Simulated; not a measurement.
A further run on Gd(OMe)3 (C3H9GdO3).

```yaml
crystal:
  periodic: [false, false, false]
  atoms:
    - {symbol: Gd, position_ang: [0.349236, -0.573191, -0.908466]}
    - {symbol: O, position_ang: [2.031280, -0.004248, 0.099491]}
    - {symbol: C, position_ang: [3.001745, 0.496839, 0.948713]}
    - {symbol: H, position_ang: [3.779572, 1.066865, 0.399695]}
    - {symbol: H, position_ang: [3.525623, -0.308077, 1.504929]}
    - {symbol: H, position_ang: [2.577392, 1.186144, 1.707141]}
    - {symbol: O, position_ang: [-0.715505, 1.022603, -1.607091]}
    - {symbol: C, position_ang: [-1.468367, 2.165006, -1.813483]}
    - {symbol: H, position_ang: [-1.544010, 2.417789, -2.891315]}
    - {symbol: H, position_ang: [-1.031996, 3.051314, -1.308217]}
    - {symbol: H, position_ang: [-2.506940, 2.056559, -1.437537]}
    - {symbol: O, position_ang: [-0.812801, -1.858490, 0.172303]}
    - {symbol: C, position_ang: [-1.614250, -2.528199, 1.079646]}
    - {symbol: H, position_ang: [-1.021190, -3.143767, 1.787733]}
    - {symbol: H, position_ang: [-2.325439, -3.214840, 0.574886]}
    - {symbol: H, position_ang: [-2.224360, -1.832317, 1.691582]}
basis:
  gaussian: {orbitals: def2-SVP}
magnetization: {spin_polarized: true, initial_magnetization: 7}
hamiltonian: {xc: {name: LC-wPBE}}
scf: {omitted_lower_state_checks: [starts]}
```

```sh
$ dft run in.yaml --threads 4 --pin off --events-out ev --progress --plain --max-ram 6963MiB
```

It prints (some lines left out):

```
Functional definition: LC-wPBE
basis functions trapped inside cores are left out: 1
2134 factors; their error is unknown
602 factors; integrals over basis functions are off by at most 2.4e-5 eV
mean field evaluation 1: about -30205.0644 eV, gradient 7.9e1 eV
mean field evaluation 2: about -29564.6209 eV, gradient 6.4e2 eV
mean field evaluation 4: about -30223.6817 eV, gradient 1.1e1 eV
mean field evaluation 8: about -30224.1176 eV, gradient 3.6e-1 eV
mean field evaluation 16: about -30224.0641 eV, gradient 1.3e-3 eV
mean field -30224.06405049 eV, -1110.7138672491 hartree, gradient 6.2e-5 eV, S^2 15.757869; 0 other end points of the search recorded, 0 dependent functions left out
reference -30224.06405050 eV, -1110.7138672496 hartree; 47, 40 occupied and 159, 166 virtual orbitals, 2134 factors
Total energy: -30224.06405050 eV, -1110.7138672496 hartree
Checks for a lower state left out: starts
```

It took 7.5 s on 4 threads of Arm Neoverse V2 on a shared host, peak host memory 0.71 GiB.

In the def2 sets Gd takes a core potential; there is no spin–orbit coupling. LC-ωPBE has ω = 0.4 bohr⁻¹.
